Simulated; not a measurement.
**What each rung costs, and what it gives**

Saddle point of C2H7BClF, closed shell (C₂H₆BCl ([CH3][B]([CH3])[Cl]) + HF → C₂H₆BF ([CH3][B]([CH3])[F]) + HCl; bonds formed: B1–F6, Cl2–H5; bonds broken: B1–Cl2, H5–F6), PBE0-D4/def2-TZVP structure:

```
atom    x (Å)    y (Å)    z (Å)
  B1   0.0039   0.1353  -0.1462
 Cl2   0.7090  -0.1059  -2.1170
  C3   1.2171   0.1227   0.8360
  C4  -1.3174  -0.6776   0.0278
  H5   0.1171   1.2286  -1.5837
  F6  -0.3198   1.6134  -0.5955
  H7   0.8863   0.4559   1.8263
  H8   2.0358   0.7714   0.5192
  H9   1.6115  -0.8896   0.9545
 H10  -1.8000  -0.3886   0.9683
 H11  -1.1102  -1.7487   0.0907
 H12  -2.0331  -0.5167  -0.7805
```

Barriers are electronic and count from the start structure reached by relaxing down the imaginary mode.

Program: an electronic-structure code. Basis: as named in each row. Cores are frozen in the correlated methods. B3LYP uses VWN-RPA correlation. Extrapolation: Hartree–Fock as exp(−7.88 √X), correlation as X^−2.97.

Times are rough, for one single point on 8 threads of a shared host (Arm Neoverse V1).

The estimate by CCSD(T) at an estimated basis limit (MP2 extrapolated from triple and quadruple zeta, plus CCSD(T) − MP2 in triple zeta) is 17.20 kcal/mol.

```json
{"method": "HF", "basis": "STO-3G", "time (s)": "under 1", "barrier (kcal/mol)": "-4.57", "method less estimate": "-21.77"}
{"method": "PBE-D4", "basis": "STO-3G", "time (s)": "under 1", "barrier (kcal/mol)": "-45.22", "method less estimate": "-62.42"}
{"method": "SPW92", "basis": "def2-SVP", "time (s)": "under 1", "barrier (kcal/mol)": "-5.15", "method less estimate": "-22.35"}
{"method": "B3LYP-D4", "basis": "6-31G", "time (s)": "under 1", "barrier (kcal/mol)": "8.33", "method less estimate": "-8.87"}
{"method": "PBE-D4", "basis": "def2-SVP", "time (s)": "under 1", "barrier (kcal/mol)": "3.18", "method less estimate": "-14.02"}
{"method": "PBE0-D4", "basis": "def2-SVP", "time (s)": "under 1", "barrier (kcal/mol)": "7.83", "method less estimate": "-9.37"}
{"method": "SPW92", "basis": "def2-TZVPP", "time (s)": "1", "barrier (kcal/mol)": "3.78", "method less estimate": "-13.42"}
{"method": "BLYP-D4", "basis": "def2-TZVPP", "time (s)": "2", "barrier (kcal/mol)": "14.30", "method less estimate": "-2.90"}
{"method": "BHLYP-D4", "basis": "def2-TZVPP", "time (s)": "2", "barrier (kcal/mol)": "19.05", "method less estimate": "1.85"}
{"method": "CAM-B3LYP-D4", "basis": "def2-TZVPP", "time (s)": "2", "barrier (kcal/mol)": "15.22", "method less estimate": "-1.98"}
{"method": "PBE-D4", "basis": "def2-TZVPP", "time (s)": "3", "barrier (kcal/mol)": "11.41", "method less estimate": "-5.79"}
{"method": "wB97M-V", "basis": "def2-SVP", "time (s)": "3", "barrier (kcal/mol)": "7.12", "method less estimate": "-10.08"}
{"method": "r2SCAN0-D4", "basis": "def2-TZVPP", "time (s)": "3", "barrier (kcal/mol)": "14.21", "method less estimate": "-2.99"}
{"method": "B3LYP-D4", "basis": "def2-TZVPP", "time (s)": "4", "barrier (kcal/mol)": "16.07", "method less estimate": "-1.13"}
{"method": "B2PLYP", "basis": "def2-TZVPP", "time (s)": "4", "barrier (kcal/mol)": "16.62", "method less estimate": "-0.58"}
{"method": "r2SCAN-D4", "basis": "def2-TZVPP", "time (s)": "4", "barrier (kcal/mol)": "11.98", "method less estimate": "-5.22"}
{"method": "PBE-QIDH", "basis": "def2-TZVPP", "time (s)": "4", "barrier (kcal/mol)": "15.50", "method less estimate": "-1.70"}
{"method": "RPA on PBE", "basis": "def2-TZVPP", "time (s)": "4", "barrier (kcal/mol)": "14.88", "method less estimate": "-2.32"}
{"method": "wB97X-V", "basis": "def2-TZVPP", "time (s)": "4", "barrier (kcal/mol)": "15.23", "method less estimate": "-1.97"}
{"method": "PBE0-D4", "basis": "def2-TZVPP", "time (s)": "6", "barrier (kcal/mol)": "14.08", "method less estimate": "-3.12"}
{"method": "wB97M-V", "basis": "def2-TZVPP", "time (s)": "6", "barrier (kcal/mol)": "14.34", "method less estimate": "-2.86"}
{"method": "B97M-V", "basis": "def2-TZVPP", "time (s)": "6", "barrier (kcal/mol)": "16.17", "method less estimate": "-1.02"}
{"method": "CCSD(T)", "basis": "def2-SVP", "time (s)": "9", "barrier (kcal/mol)": "14.22", "method less estimate": "-2.97"}
{"method": "MP2", "basis": "def2-QZVPP", "time (s)": "19", "barrier (kcal/mol)": "16.00", "method less estimate": "-1.20"}
{"method": "CCSD(T)", "basis": "def2-TZVPP", "time (s)": "140", "barrier (kcal/mol)": "16.24", "method less estimate": "-0.96"}
```

All methods are single points on the PBE0-D4 structures; a negative value means that the method puts the saddle structure below the start.

T1 diagnostic: at most 0.011.

Labels in which every atom is bracketed show which atoms are joined, not bond orders.
